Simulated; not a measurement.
Exchange energies: the exact (Fock) value of the Kohn-Sham orbitals and density-functional approximations, in hartree. Species: Mn [Ar] 3d5 4s2; As3+ [Ar] 3d10 4s2; Mg+ [Ne] 3s1; Xe [Xe]; Rb [Kr] 5s1. Method: non-relativistic Kohn-Sham, exchange-only B88, spin-polarised, spherical densities, point nucleus; computed with a radial shooting solver on a logarithmic mesh with Libxc functionals. Every spin shell is full or empty, so the densities are truly spherical. Functionals are evaluated on that one density, not self-consistently.

| functional | Mn | As3+ | Mg+ | Xe | Rb |
|---|---|---|---|---|---|
| exact | -50.8485 | -80.4578 | -15.8112 | -178.992 | -97.7791 |
| LDA | -47.591 | -75.929 | -14.458 | -170.54 | -92.430 |
| PBE | -50.727 | -80.248 | -15.744 | -178.21 | -97.378 |
| revPBE | -50.865 | -80.414 | -15.825 | -178.43 | -97.552 |
| RPBE | -50.917 | -80.477 | -15.852 | -178.52 | -97.619 |
| PW86 | -51.108 | -80.662 | -15.932 | -178.56 | -97.800 |
| WC | -50.334 | -79.759 | -15.553 | -177.48 | -96.848 |
| TPSS | -50.987 | -80.520 | -15.881 | -178.40 | -97.663 |
| revTPSS | -50.610 | -79.937 | -15.785 | -177.30 | -96.981 |
| r2SCAN | -50.916 | -80.516 | -15.839 | -178.76 | -97.756 |
| Tao-Mo | -50.731 | -80.055 | -15.837 | -177.50 | -97.119 |
| TASK | -49.465 | -78.489 | -15.380 | -175.04 | -95.414 |
| MVS | -50.865 | -80.540 | -15.799 | -179.09 | -97.823 |

Run times: 5 timed runs behind this took 0.1 to 0.2 s of wall time each (median 0.15 s), on one thread (processor not recorded).
